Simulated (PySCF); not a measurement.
**`[CH3][Ga]([CH3])([CH3])<-[NH3]`, C3H12GaN**

Geometry (Å), atoms numbered from 1 in this order:
```xyz
17

Ga    0.001    0.003   -0.384
N    -0.003   -0.012    1.860
H    -0.954    0.058    2.210
H     0.532    0.772    2.222
H     0.408   -0.872    2.212
C     2.023    0.006   -0.634
H     2.297   -0.078   -1.689
H     2.505   -0.833   -0.120
H     2.485    0.927   -0.265
C    -1.011    1.755   -0.623
H    -1.058    2.050   -1.676
H    -0.535    2.584   -0.089
H    -2.047    1.689   -0.273
C    -1.008   -1.749   -0.643
H    -1.972   -1.753   -0.124
H    -0.438   -2.612   -0.285
H    -1.224   -1.935   -1.699
```

Level of theory: PySCF 2.14.0, GIAO HCTH407/def2-SVP magnetisability, rotational g tensor and spin-rotation constants, non-relativistic, gas phase. Geometry: GFN2-xTB.

The calculation is non-relativistic, which matters for the atoms heavier than Zn.

Problem. What are the magnetisability and the molar susceptibility?

Solution. Isotropic -1433 × 10⁻³⁰ J/T², or -86.3 × 10⁻⁶ cm³/mol; principal values -1464, -1417, -1417 × 10⁻³⁰ J/T², anisotropy 47 × 10⁻³⁰ J/T² (root of half the summed squared differences of the principal values). The susceptibility is in cgs units.

Problem. Split it along the inertial axes a, b, c into diamagnetic and paramagnetic parts about the centre of mass, with the quadrupole moment.

Solution. 
```
axis  χ (10⁻⁶ cm³/mol)  diamagnetic (10⁻⁶ cm³/mol)  paramagnetic (10⁻⁶ cm³/mol)  summed x² of all electrons (Å²)  quadrupole Θ (D Å)
   a             -85.3                      -604.1                        518.7                             77.1               -7.06
   b             -85.3                      -604.1                        518.7                             77.1               -7.06
   c             -88.2                      -654.5                        566.3                             65.2              +14.11
```
Anisotropies 2χaa − χbb − χcc = +2.8 and 2χbb − χaa − χcc = +2.8 × 10⁻⁶ cm³/mol. Θ is traceless in Buckingham's convention.

Problem. And the rotational g tensor?

Solution. 
| axis | rotational constant (GHz) | g | nuclear part | electronic part |
| --- | --- | --- | --- | --- |
| a | 2.5673 | +0.0152 | 0.6408 | -0.6256 |
| b | 2.5660 | +0.0152 | 0.6405 | -0.6253 |
| c | 2.4264 | +0.0034 | 0.6489 | -0.6455 |

Oblate top; isotopes 12C, 69Ga, 1H, 14N; no vibrational averaging.

Timing: the PySCF run behind this (17 atoms in its input) took 33 s on one thread of Intel Xeon 6975P-C, with a peak memory of 0.68 GiB. The host was shared, so the time is rough.
